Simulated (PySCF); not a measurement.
Species: (Cl2In-mu-SMe)2, C₂H₆Cl₄In₂S₂.
Cartesian coordinates in Å at the PBE0-D3(BJ)/def2-SVP level; atoms count from 1:
```xyz
16
C2H6Cl4In2S2 angstrom
In    -0.2399    1.0470    1.7118
Cl     1.3446   -0.4757    2.5542
Cl    -1.2257    2.8220    2.8553
S     -2.0409   -0.3722    0.5790
C     -1.2607   -2.0276    0.5807
In    -1.0969    0.6630   -1.5652
Cl    -2.6480    2.1837   -2.4080
Cl    -0.1055   -1.1451   -2.6964
S      0.8295    1.9167   -0.4472
C      2.2327    0.7649   -0.6777
H     -0.1774   -1.9656    0.7432
H     -1.7192   -2.5919    1.4026
H     -1.4720   -2.5136   -0.3794
H      2.8751    1.2026   -1.4522
H      2.7794    0.6833    0.2697
H      1.8907   -0.2255   -1.0039
```

Method: TDDFT PBE0/def2-SVPD, vertical, gas phase, core orbitals frozen in the response, def2 core potentials past Kr in PySCF. Spin–orbit coupling is left out.

Ground-to-excited transition dipoles (e·a0, same axes as the geometry; the sign carries no meaning), for the states with f of 0.002 or more among the lowest 10:

| state | E (hartree) | μx | μy | μz |
| --- | --- | --- | --- | --- |
| S2 | 0.1820 | 0.464 | 0.385 | -0.288 |
| S4 | 0.1943 | -0.272 | -0.108 | -1.024 |
| S5 | 0.1967 | -0.365 | -0.285 | 0.117 |
| S6 | 0.1972 | 0.171 | -0.261 | -0.074 |
| S8 | 0.2022 | -0.298 | -0.163 | -0.833 |
| S9 | 0.2049 | 0.100 | -0.220 | 0.017 |
| S10 | 0.2055 | 0.485 | 0.381 | -0.225 |

Q: What oscillator strength does each state have?

A: f = (2/3) ΔE |μ|² with ΔE in hartree (27.2114 eV).

```json
{"state": "S2", "|μ|² (au)": "0.447", "|μ| (D)": "1.70", "f": "0.054"}
{"state": "S4", "|μ|² (au)": "1.134", "|μ| (D)": "2.71", "f": "0.147"}
{"state": "S5", "|μ|² (au)": "0.228", "|μ| (D)": "1.21", "f": "0.030"}
{"state": "S6", "|μ|² (au)": "0.103", "|μ| (D)": "0.82", "f": "0.014"}
{"state": "S8", "|μ|² (au)": "0.809", "|μ| (D)": "2.29", "f": "0.109"}
{"state": "S9", "|μ|² (au)": "0.059", "|μ| (D)": "0.62", "f": "0.008"}
{"state": "S10", "|μ|² (au)": "0.431", "|μ| (D)": "1.67", "f": "0.059"}
```

Q: What angle do the transition dipoles of S6 and S8 make?

A: |cos θ| = |μa·μb| / (|μa| |μb|) = 0.18, so θ ≈ 79° (taken between 0 and 90°, since the signs are arbitrary).

Q: How is the summed strength of these states shared among x, y and z?

A: (2/3) Σ ΔE μα² gives 0.103 for x, 0.069 for y and 0.249 for z, 0.421 in all.

Q: What peak molar absorption coefficient would the strongest computed level give as a lone Gaussian band 0.5 eV wide at half height?

A: ε(max) = 2.175×10⁸ f / FWHM, with the width in cm⁻¹. S4: 2.175×10⁸ × 0.1469 / 4033 ≈ 7900 L mol⁻¹ cm⁻¹.

All these states lie below the vertical ionisation energy of 9.95 eV (ΔSCF).

The run took 23 min of wall time (with the writing of density and orbital grids) on an Arm Neoverse N1 with one thread, shared host, and the process peaked at 1.6 GiB of memory.

One conformer stands for the species.
